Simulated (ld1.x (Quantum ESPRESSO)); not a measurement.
## Au (Z = 79): ultrasoft pseudisation with LDA (PZ), scalar-relativistic reference atom.

ld1.x (Quantum ESPRESSO) 7.5 was run on this input:

```
&input
   title='Au', zed=79., rel=1, dft='PZ', iswitch=3,
   config='[Xe] 4f14 5d9 6s2 6p0',
   nld=4, rlderiv=3.10, eminld=-8.0, emaxld=5.0, deld=0.04
 /
 &inputp
   pseudotype=3, tm=.true., lloc=-2, rcloc=1.75,
   nlcc=.false.,
   file_pseudopw='Au.UPF', file_wfcaegen='ae.wfc', file_wfcncgen='nc.wfc', file_beta='beta', file_chi='chi', file_wfcusgen='us.wfc'
 /
8
6S  1  0   2.00   0.00  2.00  2.40  0.0
6S  1  0   0.00   0.25  2.00  2.40  0.0
6P  2  1   0.00   0.00  2.25  2.85  0.0
6P  2  1   0.00   3.95  2.25  2.85  0.0
5D  3  2   9.00   0.00  1.25  1.55  0.0
5D  3  2   0.00   1.00  1.25  1.55  0.0
4F  4  3  14.00   0.00  0.80  1.05  0.0
4F  4  3   0.00  -5.80  0.80  1.05  0.0
 &test
   configts(1)='4f14 5d9 6s2 6p0'
 /
```

Command:

```bash
ld1.x < Au.in > Au.out
```

Output (shortened: banner, matrices, multipoles, cross overlaps and the repeated all-electron block are left out):

```
[... start of the log left out ...]
      Matching radius rcloc =   1.7500
      Enforcing V''(0)=0 (lloc=-2)

      Local pseudo, rcloc= 1.743 Estimated cut-off energy=    10.74 Ry

      Wfc   6S  rcut= 2.025  Using Troullier-Martins method
      Wfc-us  6S rcutus= 2.412  Estimated cut-off energy=     7.82 Ry

      Wfc   6S  rcut= 2.025  Using Troullier-Martins method
      Wfc-us  6S rcutus= 2.412  Estimated cut-off energy=     9.16 Ry

      Wfc   6P  rcut= 2.238  Using Troullier-Martins method
      Wfc-us  6P rcutus= 2.874  Estimated cut-off energy=     8.85 Ry

      Wfc   6P  rcut= 2.238  Using Troullier-Martins method
      Wfc-us  6P rcutus= 2.874  Estimated cut-off energy=    18.88 Ry

      Wfc   5D  rcut= 1.259  Using Troullier-Martins method
      Wfc-us  5D rcutus= 1.538  Estimated cut-off energy=    48.32 Ry

      Wfc   5D  rcut= 1.259  Using Troullier-Martins method
      Wfc-us  5D rcutus= 1.538  Estimated cut-off energy=    54.25 Ry

      Wfc   4F  rcut= 0.803  Using Troullier-Martins method
      Wfc-us  4F rcutus= 1.057  Estimated cut-off energy=   147.33 Ry

      Wfc   4F  rcut= 0.803  Using Troullier-Martins method
      Wfc-us  4F rcutus= 1.057  Estimated cut-off energy=   164.18 Ry
      l=   3 integral=    0.000006773 r(ikk)     1.855310648

 %%%%%%%%%%%%%%%%%%%%%%%%%%%%%%%%%%%%%%%%%%%%%%%%%%%%%%%%%%%%%%%%%%%%%%%%%%%%%%
     Error in routine compute_chi (1):
     chi too large beyond r_c
 %%%%%%%%%%%%%%%%%%%%%%%%%%%%%%%%%%%%%%%%%%%%%%%%%%%%%%%%%%%%%%%%%%%%%%%%%%%%%%

     stopping ...
```

The run stopped because the function χ = (ε − T − V_loc)φ does not vanish beyond the cutoff radius.

The run took about 0.2 s on one core of a shared server CPU.
